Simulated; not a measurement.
Reactions of CH7OSbSi, SMILES `[OH][SbH][CH2][SiH3]`.

Program: an electronic-structure code. Geometries: PBE0-D4/def2-TZVP. ΔE: electronic, gas phase. CCSD(T)/CBS adds triple-zeta CCSD(T) − MP2 to the extrapolated MP2 energy (def2 sets, frozen cores). This one scheme is used for every species. Functionals use def2-TZVPP. B3LYP here is the variant with VWN-RPA as its local correlation; programs differ in this. Elements past krypton have def2 core potentials. For Br, Ge, Sb outer-core shells are correlated without core-valence functions, which leaves a few kJ/mol of doubt a bond. Scalar relativity is left out up to krypton. One conformer a species, not always the lowest.

```tsv
reaction	CCSD(T)/CBS(def2) (kJ/mol)
`[OH][SbH][CH2][SiH3]` → `C[SiH](O)[SbH2]`	-129
`[OH][SbH][CH2][SiH3]` + HBr → `[OH][SbH][Br]` + `C[SiH3]`	-103
`[OH][SbH][CH2][SiH3]` → `[SiH3]C[O][SbH2]`	117
`[OH][SbH][CH2][SiH3]` + `OCS` → `OCSC[SiH3]` + `[OH][SbH2]`	36
`[OH][SbH][CH2][SiH3]` + CH₄ → `[CH3][SbH][OH]` + `C[SiH3]`	14
`[OH][SbH][CH2][SiH3]` + `BCN[SiH3]` → `[OH][SbH][NH][SiH3]` + `BCC[SiH3]`	?
`[OH][SbH][CH2][SiH3]` + `O[SiH]` → `[SiH]O[SiH3]` + `[CH3][SbH][OH]`	?
`[OH][SbH][CH2][SiH3]` → `OC[SiH2][SbH2]`	?
`[OH][SbH][CH2][SiH3]` + `[SH][GeH3]` → `[SiH3][CH2][GeH2][SH]` + `[OH][SbH2]`	1
`[OH][SbH][CH2][SiH3]` + CH₄ → `C[CH2][SbH][OH]` + SiH₄	61
```

(1) Fill in the missing values. (Best estimate.)

Largest T1 diagnostic: 0.016, for `O[SiH]`.

Answers

(1) Computed: `[OH][SbH][CH2][SiH3]` + `BCN[SiH3]` → `[OH][SbH][NH][SiH3]` + `BCC[SiH3]`: -54.0 kJ/mol; `[OH][SbH][CH2][SiH3]` + `O[SiH]` → `[SiH]O[SiH3]` + `[CH3][SbH][OH]`: -86.9 kJ/mol; `[OH][SbH][CH2][SiH3]` → `OC[SiH2][SbH2]`: +70.7 kJ/mol.

Wall-clock times of runs on species here (2 to 13 atoms): PBE0-D4/def2-TZVPP single point (21 runs), 0.25 to 4.9 s each; PBE0-D4/def2-TZVP relaxation (21 runs), 0.85 s to 2.2 min each; PBE0-D4/def2-TZVP vibrational analysis (15 runs), 1.7 s to 2.9 min each; CCSD(T)/def2-TZVPP single point (21 runs), 0.55 s to 4.9 min each. They ran on 2 to 4 threads of various AMD EPYC, Arm Neoverse and Intel Xeon processors (where recorded). Some hosts were shared, and the program was a development build.
